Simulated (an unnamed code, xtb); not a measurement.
# Redistribution: BBr3 + BBrCl2 → 2 BBr2Cl

Species: BBr3 (boron tribromide) `BrB(Br)Br`, singlet; BBrCl2 (bromodichloroborane) `ClB(Cl)Br`, singlet; BBr2Cl (dibromo(chloro)borane) `ClB(Br)Br`, singlet. The partners trade Br for Cl; both sit on B, so the bond types are kept.

Shapes, held fixed at every level: PBE0-D4/def2-TZVP. Programs: unnamed code, xtb 6.7.1. The zero-point and thermal change to 298 K, harmonic and unscaled (PBE0-D4/def2-TZVP), is 0.0 kJ/mol.

**What was measured.** Tabulated heats of formation (NIST-JANAF tables): BBr3 -204.2; BBrCl2 -336.8; BBr2Cl -272.0 kJ/mol, which give ΔH(298 K) = -2.9 kJ/mol.

```
               level                   kind  ΔH (kJ/mol)  computed − measured core time (all species)
            GFN0-xTB         semi-empirical         +3.1                 +6.0                       –
    SPW92/def2-TZVPP                    LDA         +0.1                 +3.0                   8.5 s
   PBE-D4/def2-TZVPP                    GGA         +0.2                 +3.1                    16 s
r2SCAN-D4/def2-TZVPP               meta-GGA         +0.2                 +3.1                    37 s
  PBE0-D4/def2-TZVPP          global hybrid         +0.3                 +3.2                    26 s
        MP2/def2-SVP    perturbation theory         +0.5                 +3.4                       –
     CCSD/def2-TZVPP  coupled cluster or CI         +0.5                 +3.5                       –
  CCSD(T)/def2-TZVPP  coupled cluster or CI         +0.6                 +3.5                 3.1 min
```

Nearest: SPW92/def2-TZVPP (+3.0); farthest: GFN0-xTB (+6.0). 8 of 8 levels lie within 10 kJ/mol. The tabulated values of BBr3, BBrCl2, BBr2Cl are in doubt (older tables, estimates, or at odds with other calculations) and kept here. Relativity is left out for Br. Outer-core shells of Br are correlated, in sets that cover them unevenly. Core time is wall time times threads, on shared x86 and Arm servers, and rough.

Timing: 34 timed runs behind this, on 1 to 4 threads of various AMD EPYC, Arm Neoverse and Intel Xeon processors (where recorded), plus one NVIDIA H100 GPU for one of the runs. Among them: PBE0-D4/def2-TZVP vibrational analysis in the unnamed code (3 runs, 4 atoms), 16 to 54 s each on 2 to 4 threads. Each time covers all that its run computed. Some hosts and some GPUs were shared, and the unnamed code was a development build.
